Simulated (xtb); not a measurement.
F5Si2, charge +1, singlet, at a GFN2-xTB geometry (a state made from the parent by changing its charge); GFN2-xTB in xtb.

xtb was given this input:
```
$ xtb mol.xyz --gfn 2 --chrg 1 --acc 30 --json

# file mol.xyz
7

F      2.04944693    -1.47235816     0.08534643
Si     1.23879677    -0.14197711     0.01205222
F      2.31472803     0.98550647    -0.04243989
Si    -1.08574000     0.11710819    -0.00831115
F     -1.60082631    -0.31880418     1.39506851
F     -1.37063872     1.62311147    -0.28422639
F     -1.63079822    -0.77877064    -1.15956810
```

Question: Write the output that xtb gives for this input, abridged.

Answer: 
```
   ID    Z sym.   atoms
    1    9 F      1, 3, 5-7
    2   14 Si     2, 4

           -------------------------------------------------
          |                Calculation Setup                |
           -------------------------------------------------

           -------------------------------------------------
          |                 G F N 2 - x T B                 |
           -------------------------------------------------

          ...................................................
          :                      SETUP                      :
          :.................................................:
          :  # basis functions                  40          :
          :  # atomic orbitals                  38          :
          :  # shells                           16          :
          :  # electrons                        42          :
          :  max. iterations                   250          :
          :  Hamiltonian                  GFN2-xTB          :
          :  restarted?                      false          :
          :  GBSA solvation                  false          :
          :  PC potential                    false          :
          :  electronic temp.          300.0000000     K    :
          :  accuracy                   30.0000000          :
          :  -> integral cutoff          0.2000000E+02      :
          :  -> integral neglect         0.3000000E-06      :
          :  -> SCF convergence          0.3000000E-04 Eh   :
          :  -> wf. convergence          0.3000000E-02 e    :
          :  Broyden damping             0.4000000          :
          :  net charge                          1          :
          :  unpaired electrons                  0          :
          ...................................................

 iter      E             dE          RMSdq      gap      omega  full diag
   1    -26.9271839 -0.269272E+02  0.119E+01    5.33       0.0  T
   2    -27.0028436 -0.756598E-01  0.895E+00    4.52       1.0  T
   3    -27.0120099 -0.916625E-02  0.361E+00    4.32       1.0  T
   4    -27.0123185 -0.308590E-03  0.170E+00    3.95       1.0  T
   5    -27.0077230  0.459547E-02  0.131E+00    4.41       1.0  T
   6    -27.0143544 -0.663145E-02  0.595E-01    4.30       1.0  T
   7    -27.0152335 -0.879064E-03  0.371E-01    4.13       1.0  T
   8    -27.0156658 -0.432338E-03  0.655E-02    4.22       1.0  T
   9    -27.0156709 -0.505947E-05  0.296E-02    4.20       1.3  T
[...]
         :: total energy             -26.919083994757 Eh    ::
[...]
                  HL-Gap            0.1545778 Eh            4.2063 eV
             Fermi-level           -0.6447716 Eh          -17.5451 eV

     #   Z          covCN         q      C6AA      α(0)
     1   9 F        0.705    -0.041     9.724     3.682
     2  14 Si       2.344     0.761   165.830    27.918
     3   9 F        0.705    -0.041     9.728     3.683
     4  14 Si       3.050     0.684   156.332    27.138
     5   9 F        0.705    -0.121    10.459     3.819
     6   9 F        0.705    -0.121    10.465     3.820
     7   9 F        0.705    -0.121    10.461     3.819

 Mol. C6AA /au·bohr⁶  :       1590.789977
 Mol. C8AA /au·bohr⁸  :      74650.740440
 Mol. α(0) /au        :         73.878659

Wiberg/Mayer (AO) data.
largest (>0.10) Wiberg bond orders for each atom

 ---------------------------------------------------------------------------
     #   Z sym  total        # sym  WBO       # sym  WBO       # sym  WBO
 ---------------------------------------------------------------------------
     1   9 F    1.534 --     2 Si   1.429
     2  14 Si   3.604 --     3 F    1.430     1 F    1.429     4 Si   0.655
     3   9 F    1.533 --     2 Si   1.430
     4  14 Si   4.559 --     5 F    1.276     7 F    1.274     6 F    1.270
                             2 Si   0.655
     5   9 F    1.405 --     4 Si   1.276
     6   9 F    1.404 --     4 Si   1.270
     7   9 F    1.404 --     4 Si   1.274
 ---------------------------------------------------------------------------

Topologies differ in total number of bonds
Writing topology from bond orders to xtbtopo.mol

molecular dipole:
                 x           y           z       tot (Debye)
 q only:        1.093      -0.138       0.015
   full:        0.898      -0.130       0.019       2.307
molecular quadrupole (traceless):
                xx          xy          yy          xz          yz          zz
 q only:        4.221      -0.734      -2.382       0.042       0.028      -1.839
  q+dip:        2.987      -0.562      -2.351       0.005       0.093      -0.636
   full:        2.597      -0.645      -3.823      -0.016       0.272       1.226

           -------------------------------------------------
          | TOTAL ENERGY              -26.919083994757 Eh   |
          | GRADIENT NORM               0.000223541804 Eh/α |
          | HOMO-LUMO GAP               4.206275199017 eV   |
           -------------------------------------------------

normal termination of xtb
```
